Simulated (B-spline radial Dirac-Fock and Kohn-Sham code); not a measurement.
**Two-hole binding energies of Cf²⁺**

System: Cf²⁺ in the configuration 1s2 2s2 2p6 3s2 3p6 3d10 4s2 4p6 4d10 4f14 5s2 5p6 5d10 5f10 6s2 6p6, inside a Watson sphere of charge -2 and radius 2 Å (a model of the Madelung potential; inside it an electron's potential energy is raised by 14.4 eV).

Level of theory: Dirac-Fock ΔSCF + Breit + QED; an atomic code on a B-spline grid. U is the two-hole binding energy less the two single-hole energies, the effective repulsion of the holes after relaxation. Each two-hole energy is an average over J within one jj subconfiguration.

```
          holes  E(a) (eV)  E(b) (eV)  E(ab) (eV)  U (eV)
   1s⁻¹ 2p1/2⁻¹   134940.5    25113.0    160768.9   715.4
   2s⁻¹ 2p1/2⁻¹    26024.7    25113.0     51486.4   348.8
2p1/2⁻¹ 2p3/2⁻¹    25113.0    19910.8     45392.2   368.4
        2p3/2⁻²    19910.8    19910.8     40156.7   335.2
2p1/2⁻¹ 3p3/2⁻¹    25113.0     5131.1     30382.6   138.5
2p1/2⁻¹ 3d3/2⁻¹    25113.0     4491.1     29752.9   148.8
        3p1/2⁻²     6359.4     6359.4     12834.1   115.4
        3d3/2⁻²     4491.1     4491.1      9092.4   110.1
        3d5/2⁻²     4254.3     4254.3           ?       ?
4d3/2⁻¹ 4d5/2⁻¹     1001.0      941.2      1980.9    38.6
        4d5/2⁻²      941.2      941.2      1920.0    37.5
        5p1/2⁻²      347.5      347.5       718.3    23.4
5p1/2⁻¹ 5p3/2⁻¹      347.5      264.4       632.3    20.5
        5p3/2⁻²      264.4      264.4       549.1    20.3
```

Question: Give the missing two-hole energy and U.

Answer: E(ab) = 8613.6 eV and U = 105.0 eV.

Values without a named source are computed, but for edge energies of neutral atoms, which are taken from tables.
